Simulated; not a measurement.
Gas-phase electronic energies from the program, PBE0-D4/def2-TZVP geometries. CBS: MP2 limit from def2 TZ/QZ plus the TZ coupled-cluster correction, frozen cores. This one scheme is used for every species. DFT in def2-TZVPP. B3LYP here is the variant with VWN-RPA as its local correlation; programs differ in this. Each species was taken in one conformer, which may not be the lowest.

`B[Si](C)(C)C` + `CC[SiH2]F` → `B[SiH](F)CC` + `C[SiH](C)C`  (formal exchange of groups at a B–Si bond)

```json
{"level": "PBE-D4", "ΔE (kJ/mol)": "-5.5"}
{"level": "B3LYP-D4", "ΔE (kJ/mol)": "-4.9"}
{"level": "B3LYP", "ΔE (kJ/mol)": "-7.2"}
{"level": "CCSD/def2-TZVPP", "ΔE (kJ/mol)": "-3.9"}
```

(1) What does CCSD(T)/CBS give? (Best estimate.)

Largest T1 diagnostic among the species: 0.011.

Answers

(1) Computed: -3.5 kJ/mol. The listed levels differ from it by -2.0, -1.4, -3.7, -0.4 kJ/mol.

In def2-TZVPP, CCSD(T) changes the Hartree–Fock value by +3.1 kJ/mol (the triples alone add +0.6 kJ/mol) and MP2 changes it by +4.7 kJ/mol.

CCSD(T)/CBS has its own doubt, a few kJ/mol and more with outer-core shells, so smaller differences from it don't rank the levels.

Wall times of runs on species here: PBE0-D4/def2-TZVP vibrational analysis (3 runs), 1.7 to 4.7 min each. They ran on 2 to 4 threads of AMD EPYC 7R13 or Arm Neoverse V1 (where recorded), plus one NVIDIA H100 GPU for one of the runs. Some shared hosts and GPUs; development build.
